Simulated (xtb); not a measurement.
diselenium (Se2), triplet, geometry from GFN2-xTB. Base run: GFN1-xTB run with xtb 6.7.1.

Here is a job for xtb.
```
$ xtb mol.xyz --gfn 1 --chrg 0 --uhf 2 --json

# file mol.xyz
2

Se    -0.00000000    -0.00000000    -1.08303360
Se     0.00000000     0.00000000     1.08303360
```

Each row names what was changed in the base input (with any setting that the change needs).

| change | ΔE vs base (eV) | SCF cycles |
|---|---|---|
| base | 0.00 | 6 |
| charge = -1; multiplicity = 2 | -4.61 | 6 |
| charge = 1; multiplicity = 4 | 16.50 | 6 |
| charge = 1; multiplicity = 2 | 14.11 | 6 |
| charge = 0; multiplicity = 1 | -0.07 | 6 |
| charge = 0; multiplicity = 7 | 16.51 | 6 |
| charge = 0; multiplicity = 5 | 5.98 | 6 |
| charge = 2; multiplicity = 3 | 41.94 | 6 |

All states are at the same geometry, so the differences are vertical. In GFN-xTB differences between charges lack an empirical shift and aren't ionisation energies, and spin states lack spin polarisation.
